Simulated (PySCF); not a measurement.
Spectra and structures to be paired. Method used: TDDFT CAM-B3LYP/def2-SVPD, vertical, gas phase, core orbitals frozen in the response (PySCF). Geometries: PBE0-D3(BJ)/def2-SVP; one conformer of each isolated species. Triplets are in the Tamm–Dancoff approximation. Relativistic effects are left out although some hold elements past zinc.

A. `C[CH2][GeH]1[CH2]CC[CH2]1`
B. `CC(C)C1[CH2][GeH2][CH2]1`
C. `C[C@@H](F)C#N`
D. `O=S(=O)(Cl)Cl`
E. `N#CCCF`

Lowest singlet levels (six at most, fewer where fewer were computed) with oscillator strengths:

1. 163 nm (f 0.000); 155 nm (f 0.004); 154 nm (f 0.001); 138 nm (f 0.011); 137 nm (f 0.020); 133 nm (f 0.013); T1 6.28 eV
2. 171 nm (f 0.000); 157 nm (f 0.002); 152 nm (f 0.000); 142 nm (f 0.011); 136 nm (f 0.029); 133 nm (f 0.009); T1 6.14 eV
3. 255 nm (f 0.000); 254 nm (f 0.000); 250 nm (f 0.002); 204 nm (f 0.004); 192 nm (f 0.201); 192 nm (f 0.000)
4. 176 nm (f 0.015); 170 nm (f 0.068); 167 nm (f 0.000); 165 nm (f 0.095); 158 nm (f 0.075); 156 nm (f 0.179); T1 6.33 eV
5. 168 nm (f 0.013); 165 nm (f 0.017); 162 nm (f 0.006); 160 nm (f 0.017); 157 nm (f 0.059); 156 nm (f 0.028); T1 7.18 eV

Question: Match each spectrum to its molecule.

Answer: 1 = E, 2 = C, 3 = D, 4 = B, 5 = A.
- A: S1 at 7.38 eV, HOMO→LUMO (75%), HOMO→LUMO+1 (15%); Löwdin shares by element: HOMO carbon 53% or more, germanium 21% (atoms not listed hold the other 26%); LUMO germanium 22%, carbon 19% or more (atoms not listed hold the other 59%); HOMO -8.90 and LUMO 1.29 eV.
- B: S1 at 7.05 eV, HOMO→LUMO (88%); Löwdin shares by element: HOMO carbon 45% or more, germanium 18% (atoms not listed hold the other 37%); LUMO germanium 31%, carbon 20% or more, hydrogen 10% or more (atoms not listed hold the other 38%); HOMO -9.00 and LUMO 1.18 eV.
- C: S1 at 7.25 eV, HOMO→LUMO (51%), HOMO→LUMO+1 (32%); Löwdin shares by element: HOMO nitrogen 39%, carbon 39% or more, fluorine 7%; LUMO carbon 43% or more, nitrogen 18%, hydrogen 11% or more (atoms not listed hold the other 28%); HOMO -11.26 and LUMO 0.72 eV.
- D: S1 at 4.86 eV, HOMO-2→LUMO (96%); Löwdin shares by element: HOMO (one of a set within 0.03 eV) oxygen 53%, chlorine 45%; LUMO chlorine 60%, sulfur 24%, oxygen 8% or more; HOMO -11.49 and LUMO -2.65 eV; point group C2v, 3 of its 6 listed states under f = 0.0005.
- E: S1 at 7.62 eV, HOMO→LUMO+1 (55%), HOMO-1→LUMO+3 (18%), HOMO→LUMO (14%); Löwdin shares by element: HOMO (one of a set within 0.03 eV) carbon 43% or more, nitrogen 42%, hydrogen 4% or more; LUMO carbon 60%, hydrogen 9% or more (atoms not listed hold the other 31%); HOMO -11.17 and LUMO 0.92 eV; point group Cs, 1 of its 6 listed states under f = 0.0005.
A and C have S1 within 0.13 eV of each other; their strongest listed levels stand at 7.91 eV (f 0.059) and 9.09 eV (f 0.029).

Run times: 5 timed runs behind this (TDDFT CAM-B3LYP/def2-SVPD; inputs of 5 to 21 atoms) took 13 s to 14 min of wall time each (median 76 s), on one thread of various AMD EPYC and Arm Neoverse processors (where recorded). Some hosts were shared with other jobs, which can slow a run.
